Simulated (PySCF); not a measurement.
Protons, H atoms and electrons added to or taken from c1ccncc1. All species are isolated molecules in the gas phase. One relaxed conformer stands for each flexible species; it need not be the lowest. Strings in code marks are SMILES.

The S1 excitation (TDA) from two functionals at the same geometries (PBE0-D4/def2-TZVP), both in PySCF: PBE-D3(BJ)/def2-TZVP and PBE0-D4/def2-TZVP. Excitations are Tamm–Dancoff values on a coarser integration grid. The basis has no diffuse functions, so Rydberg states are missing or too high.

| species | PBE-D3(BJ)/def2-TZVP (eV) |
|---|---|
| proton added at C1 (`C1=CN=C[CH+]C1` (not the most basic site)) | 1.62 |
| proton added at C2 (`C1=CN=CC[CH+]1` (not the most basic site)) | 1.82 |
| proton added at C3 (`C1=CC[N+]C=C1` (not the most basic site)) | 1.82 |
| proton added at N4 (`c1cc[nH+]cc1`) | 5.68 |

Problem. What does PBE0-D4/def2-TZVP give for each?

Solution. 
- proton added at C1 (`C1=CN=C[CH+]C1` (not the most basic site)): 2.12
- proton added at C2 (`C1=CN=CC[CH+]1` (not the most basic site)): 2.49
- proton added at C3 (`C1=CC[N+]C=C1` (not the most basic site)): 2.39
- proton added at N4 (`c1cc[nH+]cc1`): 5.83
Over these rows, drawn at random from the members with no instability flagged (it was tested for open shells, ions and some series alone), PBE minus PBE0-D4: mean -0.47 eV, from -0.67 eV to -0.16 eV.
